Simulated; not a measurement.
`C[O][In]([CH3])[NH2]`, charge 0, multiplicity 1.

Problem. Give a relaxed structure at PBE0-D4/def2-TZVP. (Estimate.)

Solution. The calculation gave: 
Z-matrix (Å, degrees):
```
C
O 1 1.397
H 1 1.097 2 109.2
H 1 1.101 2 113.1 3 -119.2
H 1 1.101 2 112.9 3 118.8
In 2 1.998 1 122.0 3 176.8
N 6 2.017 2 109.6 1 -3.5
C 6 2.126 2 117.2 1 -178.3
H 7 1.009 6 118.1 2 21.6
H 7 1.008 6 120.3 2 160.7
H 8 1.090 6 110.3 2 -118.7
H 8 1.089 6 108.9 2 1.3
H 8 1.090 6 110.0 2 121.4
```
This is one stationary point; other conformers may exist.

Wall time of a run on this molecule: PBE0-D4/def2-TZVP vibrational analysis, 2.6 min. It ran on one NVIDIA H100 GPU, with 2 threads of AMD EPYC 7R13. Shared host and GPU; development build.
